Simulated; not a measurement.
Consider the cleavage of the Zn–B bond: `Cl[BH][ZnH]` + `C[SiH2]N` → `C[SiH2][NH][ZnH]` + `BCl`.

Program: an electronic-structure code. Geometries: PBE0-D4/def2-TZVP. ΔE: electronic, gas phase. CCSD(T)/CBS adds triple-zeta CCSD(T) − MP2 to the extrapolated MP2 energy (def2 sets, frozen cores). This one scheme is used for every species. DFT in def2-TZVPP. Scalar relativity is left out up to krypton. Each species was taken in one conformer, which may not be the lowest.

CCSD(T)/CBS gives -0.68 eV.

Task: Another level gave -0.66 eV. Which?
A. PBE0/def2-TZVPP
B. revPBE/def2-TZVPP
C. CAM-B3LYP-D4/def2-TZVPP
D. ωB97M-V/def2-TZVPP

Result: C. CAM-B3LYP-D4 -0.66, PBE0 -0.54, ωB97M-V -0.61, revPBE -0.48 eV.

Largest T1 diagnostic among the species: 0.015.

Leaving LDA and LC-ωPBE aside and taking each functional with its dispersion term where it has one, the values, not all of them listed here, spread over 0.13 eV, from BHLYP-D4 to PBE-D4. LDA lies −0.07 eV from PBE without D4. From BLYP to BHLYP (50 % exact exchange), in def2-TZVPP and without D4, ΔE moves by −0.08 eV.

CCSD(T)/CBS has its own doubt, a few kJ/mol, so smaller differences from it don't rank the levels.

Wall times of runs on species here (4 to 11 atoms): PBE-D4/def2-TZVPP single point (4 runs), 0.6 to 2.6 s each; PBE0-D4/def2-TZVP vibrational analysis (4 runs), 3.1 s to 2.6 min each. They ran on 2 to 4 threads of Arm Neoverse V1 or Intel Xeon Platinum 8488C (where recorded). Some hosts were shared, so the times are rough. The program was a development build.
